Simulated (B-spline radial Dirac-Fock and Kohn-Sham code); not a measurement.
**Form factor and incoherent scattering function of Pm³⁶⁺**

System: promethium as Pm³⁶⁺ in the configuration [Ar] 3d7.

The run's input, task.json:

```json
{"items": [{
  "Z": 61,
  "q": 36,
  "cfg": [[1, 0, 2], [2, 0, 2], [2, 1, 6], [3, 0, 2], [3, 1, 6], [3, 2, 7]],
  "A": 145,
  "rrms": 4.962,
  "do": ["scatter"],
  "s": [0.0, 0.1, 0.12, 0.14, 0.17, 0.21, 0.25, 0.31, 0.37, 0.45, 0.54, 0.65, 0.79, 0.95, 1.15, 1.39, 1.68, 2.03, 2.46, 2.97, 3.58, 4.33, 5.23],
  "pz": [0, 0.1, 0.14, 0.21, 0.3, 0.44, 0.63, 0.92, 1.3, 1.9, 2.8, 4.0, 5.8, 8.4, 12.0, 18.0, 25.0, 37.0, 53.0, 77.0, 110.0],
  "hv_scatter": [5000, 8047.8, 10000, 17479.3, 30000, 50000, 200000, 500000]
}]}
```

Run with: `python xray_run.py task.json out`

Calculated with a radial atomic solver, using relativistic Hartree-Fock (Dirac-Fock) wave functions, averaged over the configuration. f₀ is the Fourier transform of the spherical electron density, S the Waller-Hartree incoherent function, and s = sin θ/λ. The electron scattering factor follows from the Mott-Bethe formula f_e = 0.023934 Å⁻¹·(Z − f₀)/s².

```
s (Å⁻¹)      f₀       S  f_e (Å)
      0  25.000   0.000        –
    0.1  24.923   0.068   86.346
   0.12  24.890   0.097   60.019
   0.14  24.850   0.132   44.144
   0.17  24.779   0.194   29.997
   0.21  24.664   0.295   19.720
   0.25  24.525   0.416   13.968
   0.31  24.275   0.634    9.146
   0.37  23.977   0.893    6.473
   0.45  23.507   1.298    4.431
   0.54  22.890   1.826    3.128
   0.65  22.025   2.558    2.208
   0.79  20.783   3.594    1.542
   0.95  19.231   4.864    1.108
   1.15  17.204   6.491    0.793
   1.39  14.816   8.378    0.572
   1.68  12.223  10.435    0.414
   2.03   9.725  12.523    0.298
   2.46   7.626  14.549    0.211
   2.97   6.172  16.387    0.149
   3.58   5.192  18.066    0.104
   4.33   4.341  19.636    0.072
   5.23   3.434  21.007    0.050
```

f₀ starts at the number of electrons, 25, and has fallen to half at s ≈ 1.65 Å⁻¹. The sum of ⟨r²⟩ over the electrons is 1.044 bohr². For an ion f_e diverges as s goes to zero, because of the net charge.
